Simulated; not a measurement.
`CC(N)=[Se]` and `BC(N)=[Se]` differ in one atom or group.

PBE0-D4/def2-TZVP geometries, multiplicity 1. Each molecule was computed in one conformer, which needn't be the lowest. `BC(N)=[Se]` holds a close contact that its SMILES doesn't draw: Se···B 2.27 Å.

Scalar relativity is left out up to krypton. Spin–orbit coupling is left out; it splits and shifts lone-pair levels of the heavy atoms by tenths of an eV.

```tsv
property	`CC(N)=[Se]`
LUMO energy (PBE/def2-TZVPP) / eV	-1.96
LUMO energy (B3LYP/def2-TZVPP) / eV	-1.29
HOMO–LUMO gap (PBE0/def2-TZVPP) / eV	4.63
ideal-gas entropy at 298 K and 1 bar (rigid rotor, harmonic PBE0-D4/def2-TZVP) / J/(mol·K)	322
HOMO energy (B3LYP/def2-TZVPP) / eV	-5.49
LUMO energy (ωB97M-V/def2-TZVPP) / eV	0.97
```

Problem. What does the change do to each property? (Best estimate.)

Solution. Computed: 
```csv
property,`BC(N)=[Se]`,shift
LUMO energy (PBE/def2-TZVPP) / eV,-2.20,-0.24
LUMO energy (B3LYP/def2-TZVPP) / eV,-1.50,-0.21
HOMO–LUMO gap (PBE0/def2-TZVPP) / eV,5.41,0.78
"ideal-gas entropy at 298 K and 1 bar (rigid rotor, harmonic PBE0-D4/def2-TZVP) / J/(mol·K)",303,-19
HOMO energy (B3LYP/def2-TZVPP) / eV,-6.50,-1.01
LUMO energy (ωB97M-V/def2-TZVPP) / eV,0.79,-0.18
```

With PBE0 the HOMO falls by 0.99 eV and the LUMO falls by 0.22 eV, so the gap widens by about 0.77 eV. PBE moves the HOMO by -1.06 eV and ωB97M-V by -0.90 eV. The zero-point energy changes by -42.8 kJ/mol with -3 modes. Modes under 60 cm⁻¹, often nearly free rotors, make the harmonic entropy too high.

Positive LUMOs are unbound, so they and the gaps depend on the basis.

B3LYP here is the variant with VWN-RPA as its local correlation; programs differ in this.

Wall-clock times of runs on species here (8 to 9 atoms): PBE0-D4/def2-TZVPP single point (2 runs), 2.4 to 3.3 s each; B97M-V/def2-TZVPP single point (2 runs), 5.5 to 9 s each; wB97M-V/def2-TZVPP single point (2 runs), 9 to 12 s each; PBE0-D4/def2-TZVP relaxation (2 runs), 20 to 63 s each; PBE0-D4/def2-TZVP vibrational analysis (2 runs), 93 s to 1.8 min each. They ran on 2 to 4 threads of Arm Neoverse V1 or Intel Xeon Platinum 8488C. The hosts were shared with other jobs. The program was a development build.
